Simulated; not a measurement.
# Molecular dynamics of Cl$_{2}$H$_{3}$NSi

input.yaml

```yaml
crystal:
  periodic: [false, false, false]
  atoms:
    - { symbol: Si, position_ang: [0.00847, -0.019285, 0.058612] }
    - { symbol: "N", position_ang: [0.069899, -0.15922, 1.771307] }
    - { symbol: H, position_ang: [-0.795586, -0.3241, 2.292373] }
    - { symbol: H, position_ang: [0.699172, 0.458479, 2.291368] }
    - { symbol: H, position_ang: [1.39805, -0.007194, -0.483557] }
    - { symbol: Cl, position_ang: [-0.945323, 1.693078, -0.661902] }
    - { symbol: Cl, position_ang: [-1.064282, -1.641758, -0.653001] }
basis:
  gaussian: { orbitals: def2-SVP }
hamiltonian:
  xc: pbe
  dispersion: d4
md:
  timestep: 0.25
  n_steps: 250
  ensemble: nvt_langevin
  temperature: 300.0
  initial_velocities: maxwell_boltzmann
  seed: 249853
  friction: 0.005
```

Command:

```bash
$ dft run input.yaml --threads 2 --pin off --max-ram 3072MiB --backend cpu --events-out ev --progress --plain --runs-dir out
```

It starts from a relaxed structure.

Output, in part (one step line in 3, the closing report, with atoms numbered from 0):

```
md step     0: t =     0.00 fs  T =   257.1 K  F+E_penalty+E_count = -34437.76406557 eV  E_kin = 0.232668 eV  (25 SCF iters)
md step     3: t =     0.75 fs  T =   241.5 K  F+E_penalty+E_count = -34437.75863231 eV  E_kin = 0.218515 eV  (28 SCF iters)
md step     6: t =     1.50 fs  T =   229.5 K  F+E_penalty+E_count = -34437.74559164 eV  E_kin = 0.207650 eV  (28 SCF iters)
md step     9: t =     2.25 fs  T =   232.0 K  F+E_penalty+E_count = -34437.73296255 eV  E_kin = 0.209898 eV  (28 SCF iters)
md step    12: t =     3.00 fs  T =   206.8 K  F+E_penalty+E_count = -34437.72433775 eV  E_kin = 0.187136 eV  (22 SCF iters)
md step    15: t =     3.75 fs  T =   210.6 K  F+E_penalty+E_count = -34437.72090079 eV  E_kin = 0.190522 eV  (28 SCF iters)
md step    18: t =     4.50 fs  T =   204.2 K  F+E_penalty+E_count = -34437.72034806 eV  E_kin = 0.184745 eV  (27 SCF iters)
md step    21: t =     5.25 fs  T =   225.1 K  F+E_penalty+E_count = -34437.72217946 eV  E_kin = 0.203701 eV  (28 SCF iters)
md step    24: t =     6.00 fs  T =   234.3 K  F+E_penalty+E_count = -34437.71965248 eV  E_kin = 0.211989 eV  (28 SCF iters)
md step    27: t =     6.75 fs  T =   250.1 K  F+E_penalty+E_count = -34437.71434598 eV  E_kin = 0.226257 eV  (28 SCF iters)
md step    30: t =     7.50 fs  T =   229.9 K  F+E_penalty+E_count = -34437.71283151 eV  E_kin = 0.208008 eV  (28 SCF iters)
md step    33: t =     8.25 fs  T =   230.7 K  F+E_penalty+E_count = -34437.71443016 eV  E_kin = 0.208756 eV  (28 SCF iters)
md step    36: t =     9.00 fs  T =   236.9 K  F+E_penalty+E_count = -34437.71267429 eV  E_kin = 0.214381 eV  (28 SCF iters)
md step    39: t =     9.75 fs  T =   222.9 K  F+E_penalty+E_count = -34437.70172487 eV  E_kin = 0.201709 eV  (28 SCF iters)
md step    42: t =    10.50 fs  T =   197.5 K  F+E_penalty+E_count = -34437.68375720 eV  E_kin = 0.178713 eV  (28 SCF iters)
md step    45: t =    11.25 fs  T =   189.5 K  F+E_penalty+E_count = -34437.66744793 eV  E_kin = 0.171500 eV  (22 SCF iters)
md step    48: t =    12.00 fs  T =   173.6 K  F+E_penalty+E_count = -34437.65805756 eV  E_kin = 0.157110 eV  (22 SCF iters)
md step    51: t =    12.75 fs  T =   161.7 K  F+E_penalty+E_count = -34437.65962561 eV  E_kin = 0.146302 eV  (22 SCF iters)
md step    54: t =    13.50 fs  T =   168.1 K  F+E_penalty+E_count = -34437.66887966 eV  E_kin = 0.152078 eV  (28 SCF iters)
md step    57: t =    14.25 fs  T =   181.0 K  F+E_penalty+E_count = -34437.67706394 eV  E_kin = 0.163752 eV  (28 SCF iters)
md step    60: t =    15.00 fs  T =   177.3 K  F+E_penalty+E_count = -34437.68059135 eV  E_kin = 0.160412 eV  (28 SCF iters)
md step    63: t =    15.75 fs  T =   171.9 K  F+E_penalty+E_count = -34437.67733630 eV  E_kin = 0.155522 eV  (28 SCF iters)
md step    66: t =    16.50 fs  T =   166.0 K  F+E_penalty+E_count = -34437.66992140 eV  E_kin = 0.150225 eV  (28 SCF iters)
md step    69: t =    17.25 fs  T =   158.0 K  F+E_penalty+E_count = -34437.66263122 eV  E_kin = 0.142984 eV  (21 SCF iters)
md step    72: t =    18.00 fs  T =   147.7 K  F+E_penalty+E_count = -34437.65629504 eV  E_kin = 0.133621 eV  (22 SCF iters)
md step    75: t =    18.75 fs  T =   143.9 K  F+E_penalty+E_count = -34437.65124271 eV  E_kin = 0.130227 eV  (22 SCF iters)
md step    78: t =    19.50 fs  T =   142.1 K  F+E_penalty+E_count = -34437.64659203 eV  E_kin = 0.128590 eV  (22 SCF iters)
md step    81: t =    20.25 fs  T =   130.5 K  F+E_penalty+E_count = -34437.64311495 eV  E_kin = 0.118118 eV  (26 SCF iters)
md step    84: t =    21.00 fs  T =   139.2 K  F+E_penalty+E_count = -34437.64261087 eV  E_kin = 0.125990 eV  (21 SCF iters)
md step    87: t =    21.75 fs  T =   138.8 K  F+E_penalty+E_count = -34437.64645972 eV  E_kin = 0.125610 eV  (21 SCF iters)
md step    90: t =    22.50 fs  T =   141.5 K  F+E_penalty+E_count = -34437.65634627 eV  E_kin = 0.128016 eV  (28 SCF iters)
md step    93: t =    23.25 fs  T =   154.2 K  F+E_penalty+E_count = -34437.66412633 eV  E_kin = 0.139506 eV  (28 SCF iters)
md step    96: t =    24.00 fs  T =   148.9 K  F+E_penalty+E_count = -34437.66427207 eV  E_kin = 0.134688 eV  (28 SCF iters)
md step    99: t =    24.75 fs  T =   141.9 K  F+E_penalty+E_count = -34437.65747654 eV  E_kin = 0.128436 eV  (28 SCF iters)
md step   102: t =    25.50 fs  T =   133.2 K  F+E_penalty+E_count = -34437.64535819 eV  E_kin = 0.120522 eV  (26 SCF iters)
md step   105: t =    26.25 fs  T =   116.7 K  F+E_penalty+E_count = -34437.63216904 eV  E_kin = 0.105581 eV  (21 SCF iters)
md step   108: t =    27.00 fs  T =    93.2 K  F+E_penalty+E_count = -34437.62096003 eV  E_kin = 0.084355 eV  (21 SCF iters)
md step   111: t =    27.75 fs  T =    89.2 K  F+E_penalty+E_count = -34437.61394965 eV  E_kin = 0.080712 eV  (22 SCF iters)
md step   114: t =    28.50 fs  T =    93.8 K  F+E_penalty+E_count = -34437.61065915 eV  E_kin = 0.084895 eV  (22 SCF iters)
md step   117: t =    29.25 fs  T =    92.1 K  F+E_penalty+E_count = -34437.61047563 eV  E_kin = 0.083350 eV  (21 SCF iters)
md step   120: t =    30.00 fs  T =    87.4 K  F+E_penalty+E_count = -34437.61201149 eV  E_kin = 0.079103 eV  (21 SCF iters)
md step   123: t =    30.75 fs  T =    90.9 K  F+E_penalty+E_count = -34437.61340252 eV  E_kin = 0.082244 eV  (21 SCF iters)
md step   126: t =    31.50 fs  T =    96.4 K  F+E_penalty+E_count = -34437.61222562 eV  E_kin = 0.087220 eV  (21 SCF iters)
md step   129: t =    32.25 fs  T =    92.3 K  F+E_penalty+E_count = -34437.60697720 eV  E_kin = 0.083523 eV  (21 SCF iters)
md step   132: t =    33.00 fs  T =    84.3 K  F+E_penalty+E_count = -34437.59796250 eV  E_kin = 0.076286 eV  (21 SCF iters)
md step   135: t =    33.75 fs  T =    76.4 K  F+E_penalty+E_count = -34437.58894650 eV  E_kin = 0.069112 eV  (21 SCF iters)
md step   138: t =    34.50 fs  T =    76.2 K  F+E_penalty+E_count = -34437.58379696 eV  E_kin = 0.068987 eV  (21 SCF iters)
md step   141: t =    35.25 fs  T =    83.6 K  F+E_penalty+E_count = -34437.58440112 eV  E_kin = 0.075676 eV  (21 SCF iters)
md step   144: t =    36.00 fs  T =   107.0 K  F+E_penalty+E_count = -34437.59061169 eV  E_kin = 0.096822 eV  (28 SCF iters)
md step   147: t =    36.75 fs  T =   115.2 K  F+E_penalty+E_count = -34437.59809516 eV  E_kin = 0.104207 eV  (28 SCF iters)
md step   150: t =    37.50 fs  T =   117.6 K  F+E_penalty+E_count = -34437.60274263 eV  E_kin = 0.106429 eV  (27 SCF iters)
md step   153: t =    38.25 fs  T =   130.1 K  F+E_penalty+E_count = -34437.60554406 eV  E_kin = 0.117732 eV  (28 SCF iters)
md step   156: t =    39.00 fs  T =   150.2 K  F+E_penalty+E_count = -34437.60874841 eV  E_kin = 0.135902 eV  (28 SCF iters)
md step   159: t =    39.75 fs  T =   156.6 K  F+E_penalty+E_count = -34437.61219995 eV  E_kin = 0.141690 eV  (28 SCF iters)
md step   162: t =    40.50 fs  T =   154.6 K  F+E_penalty+E_count = -34437.61262259 eV  E_kin = 0.139884 eV  (28 SCF iters)
md step   165: t =    41.25 fs  T =   165.3 K  F+E_penalty+E_count = -34437.60891622 eV  E_kin = 0.149533 eV  (28 SCF iters)
md step   168: t =    42.00 fs  T =   161.2 K  F+E_penalty+E_count = -34437.60465585 eV  E_kin = 0.145834 eV  (28 SCF iters)
md step   171: t =    42.75 fs  T =   150.4 K  F+E_penalty+E_count = -34437.60076840 eV  E_kin = 0.136044 eV  (28 SCF iters)
md step   174: t =    43.50 fs  T =   146.7 K  F+E_penalty+E_count = -34437.59887094 eV  E_kin = 0.132764 eV  (28 SCF iters)
md step   177: t =    44.25 fs  T =   175.1 K  F+E_penalty+E_count = -34437.59941233 eV  E_kin = 0.158423 eV  (28 SCF iters)
md step   180: t =    45.00 fs  T =   169.1 K  F+E_penalty+E_count = -34437.60075802 eV  E_kin = 0.153028 eV  (28 SCF iters)
md step   183: t =    45.75 fs  T =   164.5 K  F+E_penalty+E_count = -34437.59997751 eV  E_kin = 0.148814 eV  (28 SCF iters)
md step   186: t =    46.50 fs  T =   156.7 K  F+E_penalty+E_count = -34437.59304647 eV  E_kin = 0.141823 eV  (28 SCF iters)
md step   189: t =    47.25 fs  T =   142.1 K  F+E_penalty+E_count = -34437.57963762 eV  E_kin = 0.128608 eV  (28 SCF iters)
md step   192: t =    48.00 fs  T =   126.7 K  F+E_penalty+E_count = -34437.56262290 eV  E_kin = 0.114614 eV  (28 SCF iters)
md step   195: t =    48.75 fs  T =   111.8 K  F+E_penalty+E_count = -34437.54705729 eV  E_kin = 0.101132 eV  (21 SCF iters)
md step   198: t =    49.50 fs  T =   102.6 K  F+E_penalty+E_count = -34437.53445434 eV  E_kin = 0.092794 eV  (28 SCF iters)
md step   201: t =    50.25 fs  T =    94.6 K  F+E_penalty+E_count = -34437.52465233 eV  E_kin = 0.085621 eV  (28 SCF iters)
md step   204: t =    51.00 fs  T =    81.1 K  F+E_penalty+E_count = -34437.51710023 eV  E_kin = 0.073336 eV  (22 SCF iters)
md step   207: t =    51.75 fs  T =    68.1 K  F+E_penalty+E_count = -34437.51320364 eV  E_kin = 0.061618 eV  (22 SCF iters)
md step   210: t =    52.50 fs  T =    65.7 K  F+E_penalty+E_count = -34437.51408436 eV  E_kin = 0.059466 eV  (21 SCF iters)
md step   213: t =    53.25 fs  T =    66.9 K  F+E_penalty+E_count = -34437.51908742 eV  E_kin = 0.060544 eV  (27 SCF iters)
md step   216: t =    54.00 fs  T =    74.5 K  F+E_penalty+E_count = -34437.52525847 eV  E_kin = 0.067413 eV  (28 SCF iters)
md step   219: t =    54.75 fs  T =    75.5 K  F+E_penalty+E_count = -34437.52822515 eV  E_kin = 0.068298 eV  (28 SCF iters)
md step   222: t =    55.50 fs  T =    78.4 K  F+E_penalty+E_count = -34437.52910335 eV  E_kin = 0.070945 eV  (28 SCF iters)
md step   225: t =    56.25 fs  T =    81.6 K  F+E_penalty+E_count = -34437.52990614 eV  E_kin = 0.073811 eV  (21 SCF iters)
md step   228: t =    57.00 fs  T =    92.4 K  F+E_penalty+E_count = -34437.53374130 eV  E_kin = 0.083584 eV  (21 SCF iters)
md step   231: t =    57.75 fs  T =   101.4 K  F+E_penalty+E_count = -34437.54270324 eV  E_kin = 0.091711 eV  (21 SCF iters)
md step   234: t =    58.50 fs  T =   121.9 K  F+E_penalty+E_count = -34437.55504847 eV  E_kin = 0.110307 eV  (28 SCF iters)
md step   237: t =    59.25 fs  T =   129.6 K  F+E_penalty+E_count = -34437.56733192 eV  E_kin = 0.117266 eV  (28 SCF iters)
md step   240: t =    60.00 fs  T =   129.3 K  F+E_penalty+E_count = -34437.57509123 eV  E_kin = 0.116998 eV  (28 SCF iters)
md step   243: t =    60.75 fs  T =   140.7 K  F+E_penalty+E_count = -34437.57705215 eV  E_kin = 0.127264 eV  (28 SCF iters)
md step   246: t =    61.50 fs  T =   137.5 K  F+E_penalty+E_count = -34437.57625914 eV  E_kin = 0.124420 eV  (28 SCF iters)
md step   249: t =    62.25 fs  T =   148.6 K  F+E_penalty+E_count = -34437.57760117 eV  E_kin = 0.134430 eV  (28 SCF iters)
md step   250: t =    62.50 fs  T =   148.7 K  F+E_penalty+E_count = -34437.57924992 eV  E_kin = 0.134576 eV  (27 SCF iters)
Total energy: -34437.57927963 eV, -1265.5576958970 hartree
Atom 0 at     0.131794    -0.017646     0.137119 Å, force    -0.745487     0.247003    -0.336622 eV/Å
Atom 1 at     0.087411    -0.414312     1.812584 Å, force     0.744947     0.633166     0.048105 eV/Å
Atom 2 at    -0.830392    -0.720882     2.145023 Å, force     0.137506     0.040145     0.361817 eV/Å
Atom 3 at     0.741034    -0.020868     2.525355 Å, force    -0.777394    -0.296890    -0.531596 eV/Å
Atom 4 at     1.549794     0.114762    -0.362918 Å, force    -0.314160    -0.053603     0.108043 eV/Å
Atom 5 at    -0.999998     1.646698    -0.623767 Å, force     0.695078    -0.358040     0.530319 eV/Å
Atom 6 at    -1.031812    -1.549455    -0.662337 Å, force     0.259510    -0.211782    -0.180066 eV/Å
Dipole moment:     0.295029    -0.011552     0.552154 e Å
```

The run went to its last step. The mean temperature of the second half is 61 % below the set value. A run of 0.062 ps of so small a system gives no equilibrium averages.

The same pairs are bonded in the first frame and the last. Pairs count as bonded within 1.25 times the sum of covalent radii (0.12 Å more for H–H).

Last frame:

```xyz
7
Properties=species:S:1:pos:R:3
Si 0.132 -0.018 0.137
N 0.087 -0.414 1.813
H -0.830 -0.721 2.145
H 0.741 -0.021 2.525
H 1.550 0.115 -0.363
Cl -1.000 1.647 -0.624
Cl -1.032 -1.550 -0.662
```

The run took 7.8 min on 2 threads of Intel(R) Xeon(R) Platinum 8259CL CPU @ 2.50GHz (Skylake/Cascade Lake), with other jobs on the host, peak memory 0.15 GiB.
